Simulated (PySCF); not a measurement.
PySCF input for BClH, SMILES [BH]Cl, multiplicity 2, CAM-B3LYP/def2-TZVPD. Coordinates come from a PBE0-D3(BJ)/def2-TZVPD optimisation. The isomer is the one that the SMILES or the coordinates give; other isomers of the formula were not compared.

```python
import numpy as np
from pyscf import gto, scf, dft, lo
from pyscf.data import radii
from pyscf.prop.polarizability import uks as pol

mol = gto.M(
    atom='''
    B    -0.20350650   -1.21864460    0.00000000
    Cl    0.01894496    0.47628063    0.00000000
    H     0.69546812   -2.00354769    0.00000000
    ''',
    basis='def2-TZVPD',
    charge=0,
    spin=1,
    max_memory=1600,
    verbose=4,
)
mf = dft.UKS(mol, xc='cam-b3lyp').density_fit(auxbasis='def2-universal-jkfit')
mf.grids.level = 3
mf.conv_tol = 1e-10
mf.max_cycle = 100
mf.kernel()
fine, coarse = mf.grids, dft.Grids(mol).set(level=1).build(with_non0tab=True)
for _ in range(3):  # follow internal instabilities
    mf.grids = coarse
    mo, _, stable, _ = mf.stability(return_status=True, nroots=4)
    mf.grids = fine
    if stable:
        break
    mf.kernel(mf.make_rdm1(mo, mf.mo_occ))
mf.analyze()

# [left out here: the lines that compute and print the populations, bond orders and multipoles]
```

Log of the run:

```
PySCF version 2.14.0

[INPUT] verbose = 4
[INPUT] num. atoms = 3
[INPUT] num. electrons = 23
[INPUT] charge = 0
[INPUT] spin (= nelec alpha-beta = 2S) = 1
[INPUT] symmetry False subgroup None
[INPUT] Mole.unit = angstrom
[INPUT] Symbol           X                Y                Z      unit          X                Y                Z       unit  Magmom
[INPUT]  1 B     -0.203506500000  -1.218644600000   0.000000000000 AA   -0.384571549569  -2.302904537180   0.000000000000 Bohr   0.0
[INPUT]  2 Cl     0.018944960000   0.476280630000   0.000000000000 AA    0.035800785841   0.900039949135   0.000000000000 Bohr   0.0
[INPUT]  3 H      0.695468120000  -2.003547690000   0.000000000000 AA    1.314244275166  -3.786156411605   0.000000000000 Bohr   0.0

nuclear repulsion = 32.0292835120412
number of shells = 34
number of NR pGTOs = 135
number of NR cGTOs = 92
basis = def2-TZVPD
ecp = {}


******** <class 'pyscf.df.df_jk.DFUKS'> ********
method = DFUKS
initial guess = minao
damping factor = 0
level_shift factor = 0
DIIS = <class 'pyscf.scf.diis.CDIIS'>
diis_start_cycle = 1
diis_space = 8
diis_damp = 0
SCF conv_tol = 1e-10
SCF conv_tol_grad = None
SCF max_cycles = 100
direct_scf = False
number electrons alpha = 12  beta = 11
XC library pyscf.dft.libxc version 7.1.2
    S. Lehtola, C. Steigemann, M. J. T. Oliveira, and M. A. L. Marques,  SoftwareX 7, 1–5 (2018)
XC functionals = cam-b3lyp
    T. Yanai, D. P. Tew, and N. C. Handy,  Chem. Phys. Lett. 393, 51 (2004)
radial grids:
    Treutler-Ahlrichs [JCP 102, 346 (1995); DOI:10.1063/1.469408] (M4) radial grids

becke partition: Becke, JCP 88, 2547 (1988); DOI:10.1063/1.454033
pruning grids: <function nwchem_prune>
grids dens level: 3
symmetrized grids: False
atomic radii adjust function: <function treutler_atomic_radii_adjust>
small_rho_cutoff = 0
Set gradient conv threshold to 1e-05
tot grids = 42736
******** <class 'pyscf.df.df.DF'> ********
auxbasis = def2-universal-jkfit
Create RSH-DF object <pyscf.df.df.DF object> for omega=0.33
******** <class 'pyscf.df.df.DF'> ********
auxbasis = auxmol.basis = def2-universal-jkfit
init E= -485.685123604672
  alpha nocc = 12  HOMO = -0.132861197709222  LUMO = -0.0621756621427707
  beta  nocc = 11  HOMO = -0.416846447369662  LUMO = -0.132861197709229

WARN: HOMO -0.132861197709222 >= LUMO -0.132861197709229

cycle= 1 E= -485.59047245152  delta_E= 0.0947  |g|= 0.146  |ddm|= 0.887
  alpha nocc = 12  HOMO = -0.287141643579822  LUMO = -0.0416312689665229
  beta  nocc = 11  HOMO = -0.402443353943417  LUMO = -0.063591190869846
  HOMO = -0.28714164358  LUMO = -0.0635911908698  gap/eV = 6.08312
cycle= 2 E= -485.598636705764  delta_E= -0.00816  |g|= 0.14  |ddm|= 0.249
  alpha nocc = 12  HOMO = -0.271019408753418  LUMO = -0.019922244083061
  beta  nocc = 11  HOMO = -0.419208381560066  LUMO = -0.039098252409199
  HOMO = -0.271019408753  LUMO = -0.0390982524092  gap/eV = 6.31090
cycle= 3 E= -485.609606320416  delta_E= -0.011  |g|= 0.0202  |ddm|= 0.111
  alpha nocc = 12  HOMO = -0.272530228752494  LUMO = -0.0162492675480067
  beta  nocc = 11  HOMO = -0.415714750748626  LUMO = -0.0335622020036765
  HOMO = -0.272530228752  LUMO = -0.0335622020037  gap/eV = 6.50265
cycle= 4 E= -485.61011872389  delta_E= -0.000512  |g|= 0.00672  |ddm|= 0.0332
  alpha nocc = 12  HOMO = -0.274974902564068  LUMO = -0.0167064839501986
  beta  nocc = 11  HOMO = -0.415556878140974  LUMO = -0.033021947636807
  HOMO = -0.274974902564  LUMO = -0.0330219476368  gap/eV = 6.58388
cycle= 5 E= -485.610211082333  delta_E= -9.24e-05  |g|= 0.00203  |ddm|= 0.0162
  alpha nocc = 12  HOMO = -0.274950659660835  LUMO = -0.0163869018444419
  beta  nocc = 11  HOMO = -0.415119424915448  LUMO = -0.0327099591319459
  HOMO = -0.274950659661  LUMO = -0.0327099591319  gap/eV = 6.59171
cycle= 6 E= -485.610220486496  delta_E= -9.4e-06  |g|= 0.000854  |ddm|= 0.00519
  alpha nocc = 12  HOMO = -0.275028762035827  LUMO = -0.0163764468445027
  beta  nocc = 11  HOMO = -0.415296773254037  LUMO = -0.0326961681635371
  HOMO = -0.275028762036  LUMO = -0.0326961681635  gap/eV = 6.59421
cycle= 7 E= -485.610221564249  delta_E= -1.08e-06  |g|= 0.000212  |ddm|= 0.00179
  alpha nocc = 12  HOMO = -0.275024220763676  LUMO = -0.0163303017349096
  beta  nocc = 11  HOMO = -0.415278832589803  LUMO = -0.0326751046899832
  HOMO = -0.275024220764  LUMO = -0.03267510469  gap/eV = 6.59466
cycle= 8 E= -485.610221636916  delta_E= -7.27e-08  |g|= 4.9e-05  |ddm|= 0.000481
  alpha nocc = 12  HOMO = -0.275022236148292  LUMO = -0.016333012749727
  beta  nocc = 11  HOMO = -0.415286869028655  LUMO = -0.0326828159354924
  HOMO = -0.275022236148  LUMO = -0.0326828159355  gap/eV = 6.59439
cycle= 9 E= -485.610221640754  delta_E= -3.84e-09  |g|= 1.73e-05  |ddm|= 9.19e-05
  alpha nocc = 12  HOMO = -0.275020375492179  LUMO = -0.0163322742856293
  beta  nocc = 11  HOMO = -0.415286385920652  LUMO = -0.0326834462772202
  HOMO = -0.275020375492  LUMO = -0.0326834462772  gap/eV = 6.59432
[...]
spin_pop of  0 B 3px       0.00054
spin_pop of  0 B 3py       0.00043
spin_pop of  0 B 3pz       0.00007
spin_pop of  0 B 4px       0.00003
spin_pop of  0 B 4py      -0.00001
spin_pop of  0 B 4pz       0.00001
spin_pop of  0 B 3dxy     -0.00066
spin_pop of  0 B 3dyz     -0.00005
spin_pop of  0 B 3dz^2     0.00062
spin_pop of  0 B 3dxz     -0.00011
spin_pop of  0 B 3dx2-y2   -0.00025
spin_pop of  0 B 4dxy      0.00001
spin_pop of  0 B 4dyz      0.00000
spin_pop of  0 B 4dz^2     0.00004
spin_pop of  0 B 4dxz      0.00000
spin_pop of  0 B 4dx2-y2   -0.00003
spin_pop of  0 B 5dxy      0.00123
spin_pop of  0 B 5dyz      0.00001
spin_pop of  0 B 5dz^2     0.00003
spin_pop of  0 B 5dxz      0.00000
spin_pop of  0 B 5dx2-y2    0.00009
spin_pop of  0 B 4f-3     -0.00000
spin_pop of  0 B 4f-2      0.00000
spin_pop of  0 B 4f-1      0.00004
spin_pop of  0 B 4f+0      0.00002
spin_pop of  0 B 4f+1      0.00009
spin_pop of  0 B 4f+2     -0.00003
spin_pop of  0 B 4f+3      0.00000
spin_pop of  1 Cl 1s       -0.00000
spin_pop of  1 Cl 2s        0.00000
spin_pop of  1 Cl 3s        0.00052
spin_pop of  1 Cl 4s        0.00100
spin_pop of  1 Cl 5s        0.00056
spin_pop of  1 Cl 6s        0.00025
spin_pop of  1 Cl 2px       0.00000
spin_pop of  1 Cl 2py       0.00000
spin_pop of  1 Cl 2pz      -0.00000
spin_pop of  1 Cl 3px       0.07592
spin_pop of  1 Cl 3py      -0.00355
spin_pop of  1 Cl 3pz      -0.01120
spin_pop of  1 Cl 4px       0.00167
spin_pop of  1 Cl 4py       0.00013
spin_pop of  1 Cl 4pz       0.00006
spin_pop of  1 Cl 5px       0.00013
spin_pop of  1 Cl 5py       0.00016
spin_pop of  1 Cl 5pz       0.00000
spin_pop of  1 Cl 6px       0.00016
spin_pop of  1 Cl 6py       0.00010
spin_pop of  1 Cl 6pz      -0.00000
spin_pop of  1 Cl 7px       0.00003
spin_pop of  1 Cl 7py       0.00004
spin_pop of  1 Cl 7pz       0.00000
spin_pop of  1 Cl 3dxy      0.00162
spin_pop of  1 Cl 3dyz     -0.00004
spin_pop of  1 Cl 3dz^2    -0.00015
spin_pop of  1 Cl 3dxz      0.00001
spin_pop of  1 Cl 3dx2-y2    0.00066
spin_pop of  1 Cl 4dxy     -0.00003
spin_pop of  1 Cl 4dyz     -0.00000
spin_pop of  1 Cl 4dz^2     0.00003
spin_pop of  1 Cl 4dxz      0.00000
spin_pop of  1 Cl 4dx2-y2    0.00003
spin_pop of  1 Cl 5dxy      0.00036
spin_pop of  1 Cl 5dyz      0.00000
spin_pop of  1 Cl 5dz^2     0.00001
spin_pop of  1 Cl 5dxz     -0.00000
spin_pop of  1 Cl 5dx2-y2    0.00001
spin_pop of  1 Cl 4f-3      0.00001
spin_pop of  1 Cl 4f-2      0.00000
spin_pop of  1 Cl 4f-1      0.00004
spin_pop of  1 Cl 4f+0      0.00001
spin_pop of  1 Cl 4f+1      0.00000
spin_pop of  1 Cl 4f+2     -0.00001
spin_pop of  1 Cl 4f+3     -0.00000
spin_pop of  2 H 1s        0.02411
spin_pop of  2 H 2s        0.00073
spin_pop of  2 H 3s        0.00005
spin_pop of  2 H 2px      -0.00027
spin_pop of  2 H 2py       0.00026
spin_pop of  2 H 2pz       0.00002
spin_pop of  2 H 3px       0.00023
spin_pop of  2 H 3py       0.00008
spin_pop of  2 H 3pz       0.00002
 [note: PySCF takes these on meta-Lowdin orbitals]
 ** Mulliken Spin Density (per atom)  **
spin density of  0 B =      0.90623
spin density of  1 Cl =      0.06855
spin density of  2 H =      0.02523
 ** Mulliken pop alpha/beta on meta-lowdin orthogonal AOs **
 ** Mulliken pop       alpha | beta **
pop of  0 B 1s        0.99988 | 0.99983
pop of  0 B 2s        0.66577 | 0.42597
pop of  0 B 3s        0.00775 | 0.00304
pop of  0 B 4s        0.00016 | 0.00003
pop of  0 B 5s        0.00009 | 0.00006
pop of  0 B 6s        0.00007 | 0.00004
pop of  0 B 2px       0.76398 | 0.16239
pop of  0 B 2py       0.40924 | 0.36269
pop of  0 B 2pz       0.11092 | 0.09970
pop of  0 B 3px       0.00243 | 0.00188
pop of  0 B 3py       0.00663 | 0.00620
pop of  0 B 3pz       0.00060 | 0.00053
pop of  0 B 4px       0.00007 | 0.00004
pop of  0 B 4py       0.00037 | 0.00038
pop of  0 B 4pz       0.00003 | 0.00002
pop of  0 B 3dxy      0.00125 | 0.00191
pop of  0 B 3dyz      0.00145 | 0.00150
pop of  0 B 3dz^2     0.00129 | 0.00068
pop of  0 B 3dxz      0.00005 | 0.00016
pop of  0 B 3dx2-y2    0.00198 | 0.00222
pop of  0 B 4dxy      0.00017 | 0.00016
pop of  0 B 4dyz      0.00001 | 0.00001
pop of  0 B 4dz^2     0.00008 | 0.00005
pop of  0 B 4dxz      0.00000 | 0.00000
pop of  0 B 4dx2-y2    0.00004 | 0.00007
pop of  0 B 5dxy      0.00129 | 0.00006
pop of  0 B 5dyz      0.00008 | 0.00008
pop of  0 B 5dz^2     0.00005 | 0.00002
pop of  0 B 5dxz      0.00000 | 0.00000
pop of  0 B 5dx2-y2    0.00012 | 0.00003
pop of  0 B 4f-3      0.00047 | 0.00047
pop of  0 B 4f-2      0.00000 | 0.00000
pop of  0 B 4f-1      0.00022 | 0.00019
pop of  0 B 4f+0      0.00008 | 0.00006
pop of  0 B 4f+1      0.00016 | 0.00007
pop of  0 B 4f+2      0.00008 | 0.00011
pop of  0 B 4f+3      0.00043 | 0.00043
pop of  1 Cl 1s        0.99999 | 0.99999
pop of  1 Cl 2s        0.99984 | 0.99984
pop of  1 Cl 3s        0.89271 | 0.89219
pop of  1 Cl 4s        0.00318 | 0.00218
pop of  1 Cl 5s        0.00074 | 0.00018
pop of  1 Cl 6s        0.00027 | 0.00002
pop of  1 Cl 2px       0.99996 | 0.99996
pop of  1 Cl 2py       0.99995 | 0.99995
pop of  1 Cl 2pz       0.99995 | 0.99996
pop of  1 Cl 3px       0.98260 | 0.90668
pop of  1 Cl 3py       0.74118 | 0.74474
pop of  1 Cl 3pz       0.88414 | 0.89534
pop of  1 Cl 4px       0.00260 | 0.00093
pop of  1 Cl 4py       0.00232 | 0.00219
pop of  1 Cl 4pz       0.00033 | 0.00027
pop of  1 Cl 5px       0.00017 | 0.00004
pop of  1 Cl 5py       0.00024 | 0.00008
pop of  1 Cl 5pz       0.00005 | 0.00005
pop of  1 Cl 6px       0.00025 | 0.00008
pop of  1 Cl 6py       0.00018 | 0.00008
pop of  1 Cl 6pz       0.00008 | 0.00009
pop of  1 Cl 7px       0.00004 | 0.00001
pop of  1 Cl 7py       0.00013 | 0.00009
pop of  1 Cl 7pz       0.00001 | 0.00001
pop of  1 Cl 3dxy      0.00346 | 0.00185
pop of  1 Cl 3dyz      0.00176 | 0.00179
pop of  1 Cl 3dz^2     0.00154 | 0.00169
pop of  1 Cl 3dxz      0.00002 | 0.00001
pop of  1 Cl 3dx2-y2    0.00545 | 0.00479
pop of  1 Cl 4dxy      0.00012 | 0.00015
pop of  1 Cl 4dyz      0.00000 | 0.00000
pop of  1 Cl 4dz^2     0.00008 | 0.00004
pop of  1 Cl 4dxz      0.00000 | 0.00000
pop of  1 Cl 4dx2-y2    0.00022 | 0.00018
pop of  1 Cl 5dxy      0.00045 | 0.00009
pop of  1 Cl 5dyz      0.00005 | 0.00005
pop of  1 Cl 5dz^2     0.00003 | 0.00003
pop of  1 Cl 5dxz      0.00000 | 0.00000
pop of  1 Cl 5dx2-y2    0.00010 | 0.00008
pop of  1 Cl 4f-3      0.00033 | 0.00032
pop of  1 Cl 4f-2      0.00001 | 0.00000
pop of  1 Cl 4f-1      0.00019 | 0.00014
pop of  1 Cl 4f+0      0.00004 | 0.00003
pop of  1 Cl 4f+1      0.00001 | 0.00000
pop of  1 Cl 4f+2      0.00009 | 0.00010
pop of  1 Cl 4f+3      0.00015 | 0.00015
pop of  2 H 1s        0.49184 | 0.46773
pop of  2 H 2s        0.00272 | 0.00199
pop of  2 H 3s        0.00070 | 0.00065
pop of  2 H 2px       0.00036 | 0.00062
pop of  2 H 2py       0.00096 | 0.00071
pop of  2 H 2pz       0.00005 | 0.00004
pop of  2 H 3px       0.00041 | 0.00018
pop of  2 H 3py       0.00055 | 0.00047
pop of  2 H 3pz       0.00010 | 0.00008
In total            12.00000 | 11.00000
 [note: PySCF takes these on meta-Lowdin orbitals]
 ** Mulliken atomic charges   ( Nelec_alpha | Nelec_beta ) **
charge of  0B =     -0.04838  (     2.97730      2.07108 )
charge of  1Cl =      0.01853  (     8.52501      8.45646 )
charge of  2H =      0.02984  (     0.49769      0.47247 )
Dipole moment(X, Y, Z, Debye):  0.48733, -0.11895, -0.00000
Mulliken charges [ 0.1124 -0.1256  0.0132] spin [0.8741 0.0722 0.0537]
lowdin charges [-0.4983  0.5607 -0.0624] spin [0.7377 0.1705 0.0918]
meta_lowdin charges [-0.0484  0.0185  0.0298] spin [0.9062 0.0685 0.0252]
bond order B1-Cl2: Mayer 1.357, Wiberg (Lowdin) 2.789
bond order B1-H3: Mayer 0.987, Wiberg (Lowdin) 1.066
bond order Cl2-H3: Mayer 0.010, Wiberg (Lowdin) 0.266
dipole / D [ 0.4873 -0.119  -0.    ] traceless quadrupole (Buckingham) / D A [[-1.6952 -1.3707  0.    ]
 [-1.3707  0.3    -0.    ]
 [ 0.     -0.      1.3952]]
ESP charges [-0.0928  0.017   0.0758]
Isotropic polarizability 31.7367612901
Polarizability anisotropy 11.4359918713
 [note: PySCF takes this from the diagonal elements only; it leaves out the xy element, 1.567 bohr^3 in this frame, so the full anisotropy is somewhat larger]
```

The run converged.

Cost: roughly 22 core-seconds.
